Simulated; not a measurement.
Reactions of `OC(S)=[CH][GeH3]`.

Program: an electronic-structure code. Geometries: PBE0-D4/def2-TZVP. ΔE: electronic, gas phase. CCSD(T)/CBS adds triple-zeta CCSD(T) − MP2 to the extrapolated MP2 energy (def2 sets, frozen cores). This one scheme is used for every species. Double bonds are as drawn, so ΔE can hold a change between cis and trans. Functionals use def2-TZVPP. For Ge outer-core shells are correlated without core-valence functions, which leaves a few kJ/mol of doubt a bond. Scalar relativity is left out up to krypton. One conformer a species, not always the lowest.

| reaction | ωB97X-V (eV) | B2PLYP (eV) | CCSD(T)/CBS(def2) (eV) |
| --- | --- | --- | --- |
| `O/C(S)=[CH]\[GeH3]` + `NB(O)F` → `OB(F)[NH][GeH3]` + `C=C(O)S` | -0.20 | -0.20 | -0.18 |
| `O/C(S)=[CH]\[GeH3]` + `[AlH3]` → `O/C(S)=[CH]/[AlH2]` + GeH₄ | -0.37 | -0.40 | -0.35 |
| `O/C(S)=[CH]\[GeH3]` + `SS` → `S[S][GeH3]` + `C=C(O)S` | -0.51 | -0.53 | -0.51 |
| `O/C(S)=[CH]\[GeH3]` + `CNBF` → `C[N]([GeH3])BF` + `C=C(O)S` | -0.05 | -0.04 | -0.06 |
| `O/C(S)=[CH]\[GeH3]` → `[CH3][GeH2][O]C=S` | -0.99 | -1.11 | -1.00 |
| `O/C(S)=[CH]\[GeH3]` + `NC=O` → `O=C[NH][GeH3]` + `C=C(O)S` | -0.20 | -0.21 | -0.21 |
| `O/C(S)=[CH]\[GeH3]` + `C1=CN1` → `[GeH3][N]1C=C1` + `C=C(O)S` | 0.13 | 0.09 | 0.12 |
| `O/C(S)=[CH]\[GeH3]` + H–F → `O/C(F)=[CH]\[GeH3]` + H₂S | 0.02 | 0.09 | 0.23 |
| `O/C(S)=[CH]\[GeH3]` → `CC(=S)[O][GeH3]` | -0.77 | -0.82 | -0.74 |
| `O/C(S)=[CH]\[GeH3]` → `[GeH2]` + `C=C(O)S` | 1.76 | 1.61 | 1.73 |

Largest T1 diagnostic: 0.016, for `NC=O`.

Wall times of runs on species here (2 to 12 atoms): PBE0-D4/def2-TZVPP single point (21 runs), 0.15 to 17 s each; PBE0-D4/def2-TZVP vibrational analysis (18 runs), 1.2 s to 4.5 min each. They ran on 2 to 4 threads of various AMD EPYC, Arm Neoverse and Intel Xeon processors (where recorded). Some hosts were shared, and the program was a development build.
